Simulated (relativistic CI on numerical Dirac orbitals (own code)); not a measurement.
## Bk71+: sensitivity of the levels to the model

Base calculation: Dirac-Coulomb-Breit CI, orbitals from a KLI potential per configuration, model QED, unscaled Slater integrals.

Configuration list (outside the closed core [Ne]): 3s²3p⁶3d⁸, 3s²3p⁵3d⁹, 3s²3p⁴3d¹⁰, 3s3p⁶3d⁹, 3p⁶3d¹⁰, 3s3p⁵3d¹⁰, 3s²3p⁶3d⁷4s, 3s²3p⁶3d⁷4p, 3s²3p⁴3d⁹4s, 3s²3p⁶3d⁷4d, 3s²3p⁵3d⁸4s, 3s²3p⁴3d⁹4p, 3s²3p⁶3d⁷4f, 3s²3p⁴3d⁹4d, 3s²3p⁵3d⁸4p, 3s²3p⁶3d⁶4s². Levels of other configurations are missing.

Variants: (1) one mean potential for all configurations. Shifts of the energy above 3s²3p⁶3d⁸ ³F4, in eV, for the lowest level and the first level of each name with at least 55 % of one term (blank where a level changes its place among those of its configuration and J or its character, or is not in the variant):

| Level | Base | Δ(1) |
| --- | --- | --- |
| 3s²3p⁶3d⁸ ³F4 | 0.00 | 0.00 |
| 3s²3p⁶3d⁸ ¹S0 | 43.58 | -0.01 |
| 3s²3p⁶3d⁸ ³F3 | 242.54 | +0.02 |
| 3s²3p⁶3d⁸ ¹G4 | 262.32 | +0.02 |
| 3s²3p⁶3d⁸ ³P1 | 264.86 | +0.01 |
| 3s²3p⁶3d⁸ ³F2 | 495.24 | +0.04 |
| 3s²3p⁶3d⁸ ³P0 | 530.56 | +0.03 |
| 3s²3p⁵3d⁹ ³F°4 | 767.91 | -0.44 |
| 3s²3p⁵3d⁹ ³D°3 | 805.27 | -0.44 |
| 3s²3p⁵3d⁹ ¹P°1 | 821.28 | -0.44 |
| 3s²3p⁵3d⁹ ³P°0 | 1043.71 | -0.44 |
| 3s²3p⁴3d¹⁰ ³P2 | 1583.04 | -0.75 |
| 3s²3p⁴3d¹⁰ ¹S0 | 1613.38 | -0.74 |
| 3s²3p⁵3d⁹ ³F°2 | 2253.37 | -0.44 |

At this charge energies of transitions that change n are usually good to better than 1 %, and those within a shell (Δn = 0) to a few per cent.

Ionisation energy from the two ground configurations alone: base 8854.58 eV. The NIST ASD value (theoretical) is 8850 eV.

LS names give the leading component of a level, which can be under half, so a name can repeat, a term be missing and a line seem to break the LS rules.

Time and hardware: of two timed runs behind this, the shorter took 0.53 s of wall time and the longer 0.67 s, on one thread (processor not recorded).
